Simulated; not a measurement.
## Nudged elastic band run: NaB16N16

input.yaml

```yaml
crystal:
  lattice:
    - [10.04, 0.0, 0.0]
    - [-5.02, 8.694895, 0.0]
    - [0.0, 0.0, 12.0]
  atoms:
    - { symbol: B, position: [-1.984e-05, 7.527e-05, 0.08084079] }
    - { symbol: "N", position: [0.16666936, 0.08346873, 0.08069074] }
    - { symbol: B, position: [-0.00029249, 0.24994967, 0.07947776] }
    - { symbol: "N", position: [0.16666015, 0.33346815, 0.07910643] }
    - { symbol: B, position: [-6.364e-05, 0.50016964, 0.08050333] }
    - { symbol: "N", position: [0.16666801, 0.58347104, 0.08010017] }
    - { symbol: B, position: [5.15e-06, 0.75013999, 0.08143304] }
    - { symbol: "N", position: [0.16667419, 0.83346868, 0.08143039] }
    - { symbol: B, position: [0.25003772, 0.00010302, 0.08132017] }
    - { symbol: "N", position: [0.41666132, 0.08346436, 0.08150296] }
    - { symbol: B, position: [0.25013498, 0.24997691, 0.07985557] }
    - { symbol: "N", position: [0.41665403, 0.33345571, 0.08065351] }
    - { symbol: B, position: [0.25016807, 0.50041255, 0.07924806] }
    - { symbol: "N", position: [0.41667291, 0.58347885, 0.08015973] }
    - { symbol: B, position: [0.25005767, 0.75025719, 0.0809954] }
    - { symbol: "N", position: [0.41665981, 0.83346492, 0.08124523] }
    - { symbol: B, position: [0.49999215, 0.00013918, 0.081505] }
    - { symbol: "N", position: [0.66665989, 0.08346543, 0.08134611] }
    - { symbol: B, position: [0.50002563, 0.25008494, 0.08133079] }
    - { symbol: "N", position: [0.66665565, 0.33345056, 0.08148461] }
    - { symbol: B, position: [0.50006023, 0.50014142, 0.08072853] }
    - { symbol: "N", position: [0.66664875, 0.58345337, 0.08138911] }
    - { symbol: B, position: [0.50004679, 0.75023345, 0.08098742] }
    - { symbol: "N", position: [0.66665448, 0.8334697, 0.08135268] }
    - { symbol: B, position: [0.74990703, 8.902e-05, 0.08111086] }
    - { symbol: "N", position: [0.91664814, 0.08345522, 0.08038442] }
    - { symbol: B, position: [0.74987804, 0.25007024, 0.08113112] }
    - { symbol: "N", position: [0.91665793, 0.33345648, 0.0802882] }
    - { symbol: B, position: [0.74998376, 0.5001165, 0.08144855] }
    - { symbol: "N", position: [0.91666686, 0.58345558, 0.08128822] }
    - { symbol: B, position: [0.74999272, 0.75013326, 0.08141951] }
    - { symbol: "N", position: [0.91666967, 0.83347479, 0.0814297] }
    - { symbol: Na, position: [0.15669689, 0.36372506, 0.36197747], spin: 0.26 }
magnetization:
  spin_polarized: true
basis:
  ecutwfc: 420.0
kpoints:
  mp_grid: { grid: [2, 2, 1] }
hamiltonian:
  xc: pbe
  dispersion: d3bj
scf:
  occupations: { method: gaussian, width: 0.02 }
  lower_state_search: "off"
neb:
  images: 3
  f_tol: 0.05
  initial_path: idpp
  max_iterations: 50
  optimiser: fire
  spring: { min: 2.0, max: 10.0 }
  final_atoms:
    - { symbol: B, position: [5.15e-06, 0.00013999, 0.08143304] }
    - { symbol: "N", position: [0.16667419, 0.08346868, 0.08143039] }
    - { symbol: B, position: [-1.984e-05, 0.25007527, 0.08084079] }
    - { symbol: "N", position: [0.16666936, 0.33346873, 0.08069074] }
    - { symbol: B, position: [-0.00029249, 0.49994967, 0.07947776] }
    - { symbol: "N", position: [0.16666015, 0.58346815, 0.07910643] }
    - { symbol: B, position: [-6.364e-05, 0.75016964, 0.08050333] }
    - { symbol: "N", position: [0.16666801, 0.83347104, 0.08010017] }
    - { symbol: B, position: [0.25005767, 0.00025719, 0.0809954] }
    - { symbol: "N", position: [0.41665981, 0.08346492, 0.08124523] }
    - { symbol: B, position: [0.25003772, 0.25010302, 0.08132017] }
    - { symbol: "N", position: [0.41666132, 0.33346436, 0.08150296] }
    - { symbol: B, position: [0.25013498, 0.49997691, 0.07985557] }
    - { symbol: "N", position: [0.41665403, 0.58345571, 0.08065351] }
    - { symbol: B, position: [0.25016807, 0.75041255, 0.07924806] }
    - { symbol: "N", position: [0.41667291, 0.83347885, 0.08015973] }
    - { symbol: B, position: [0.50004679, 0.00023345, 0.08098742] }
    - { symbol: "N", position: [0.66665448, 0.0834697, 0.08135268] }
    - { symbol: B, position: [0.49999215, 0.25013918, 0.081505] }
    - { symbol: "N", position: [0.66665989, 0.33346543, 0.08134611] }
    - { symbol: B, position: [0.50002563, 0.50008494, 0.08133079] }
    - { symbol: "N", position: [0.66665565, 0.58345056, 0.08148461] }
    - { symbol: B, position: [0.50006023, 0.75014142, 0.08072853] }
    - { symbol: "N", position: [0.66664875, 0.83345337, 0.08138911] }
    - { symbol: B, position: [0.74999272, 0.00013326, 0.08141951] }
    - { symbol: "N", position: [0.91666967, 0.08347479, 0.0814297] }
    - { symbol: B, position: [0.74990703, 0.25008902, 0.08111086] }
    - { symbol: "N", position: [0.91664814, 0.33345522, 0.08038442] }
    - { symbol: B, position: [0.74987804, 0.50007024, 0.08113112] }
    - { symbol: "N", position: [0.91665793, 0.58345648, 0.0802882] }
    - { symbol: B, position: [0.74998376, 0.7501165, 0.08144855] }
    - { symbol: "N", position: [0.91666686, 0.83345558, 0.08128822] }
    - { symbol: Na, position: [0.15669689, 0.61372506, 0.36197747] }
  order_check: true
```

Run as:

```bash
$ dft run input.yaml --threads 4 --pin off --max-ram 10240MiB --backend cpu --events-out ev --progress --plain --runs-dir out
```

Output, in part (warnings, iteration lines):

```
NEB end point (image 0): max|allowed force component| = 1.905e-2 eV/Å (the criterion of neb.relax_end_points is 1.000e-2)
NEB end point (image 4): max|allowed force component| = 1.904e-2 eV/Å (the criterion of neb.relax_end_points is 1.000e-2)
NEB iter   1: max|band force component| = 1.659e0 eV/Å  barrier→ = 0.0219 eV  barrier← = 0.0219 eV  Δτ_max = 0.0290 Å  (71 SCF iters)
NEB iter   2: max|band force component| = 9.896e-1 eV/Å  barrier→ = 0.0154 eV  barrier← = 0.0154 eV  Δτ_max = 0.0173 Å  (20 SCF iters)
NEB iter   3: max|band force component| = 6.806e-1 eV/Å  barrier→ = 0.0144 eV  barrier← = 0.0144 eV  Δτ_max = 0.0292 Å  (18 SCF iters)
NEB iter   4: max|band force component| = 2.254e-1 eV/Å  barrier→ = 0.0139 eV  barrier← = 0.0139 eV  CI = image 2  Δτ_max = 0.0324 Å  (18 SCF iters)
NEB iter   5: max|band force component| = 3.253e-1 eV/Å  barrier→ = 0.0132 eV  barrier← = 0.0132 eV  CI = image 2  Δτ_max = 0.0014 Å  (20 SCF iters)
NEB iter   6: max|band force component| = 3.104e-1 eV/Å  barrier→ = 0.0130 eV  barrier← = 0.0130 eV  CI = image 2  Δτ_max = 0.0026 Å  (15 SCF iters)
NEB iter   7: max|band force component| = 2.720e-1 eV/Å  barrier→ = 0.0128 eV  barrier← = 0.0128 eV  CI = image 2  Δτ_max = 0.0038 Å  (17 SCF iters)
NEB iter   8: max|band force component| = 2.046e-1 eV/Å  barrier→ = 0.0127 eV  barrier← = 0.0127 eV  CI = image 2  Δτ_max = 0.0047 Å  (18 SCF iters)
[... lines left out ...]
```

The forces met the threshold. The top lies less than 8 meV above the higher end, about what the thresholds resolve: the motion is nearly free. By the program's own check the climbing image is of a kind that is not told: the force calls were inconclusive, a negative curvature could not be distinguished from the path's own, the only one lies far off the path, or fixed occupations may fill a level only in part (lowest curvatures found: -0.01 and 0.01 eV/Å²). Limits of this set-up: coarse k mesh, slab without dipole correction, a typed lattice constant that wasn't relaxed here.

Final band:

```csv
image,path coordinate (Å),energy (eV)
0,0.00,0.000
1,0.68,0.001
2,1.25,0.002
3,1.65,0.001
4,2.51,0.000
```

Run time: 31 min on 4 threads of Intel(R) Xeon(R) Platinum 8375C CPU @ 2.90GHz (Ice Lake) (shared host), peak memory 4.9 GiB.
